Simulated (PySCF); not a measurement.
CS, charge +1, doublet, at a GFN2-xTB geometry (a state made from the parent by changing its charge; the spin is typed, not shown lowest).

PySCF was given this input:
```python
from pyscf import gto, scf, dft

mol = gto.Mole()
mol.atom = '''
    C    -0.000000   -0.000000   -1.079034
    S     0.000000    0.000000    0.404638
'''
mol.basis = '6-31g**'
mol.charge = 1
mol.spin = 1
mol.verbose = 4
mol.build()

mf = dft.UKS(mol)
mf.xc = 'blyp'
mf.kernel()
```

What does this run give for the total energy, <S^2>, HOMO energy, number of basis functions, Mulliken (on the basis functions themselves) charges in atom order?


```yaml
total_energy: -435.772849 Ha
"<S^2>": 0.770
HOMO energy: -17.09 eV
number_of_basis_functions: 32
Mulliken (on the basis functions themselves) charges in atom order: C1 0.30, S2 0.70
```

These values belong to the state on which the SCF converged, which isn't shown to be the lowest.
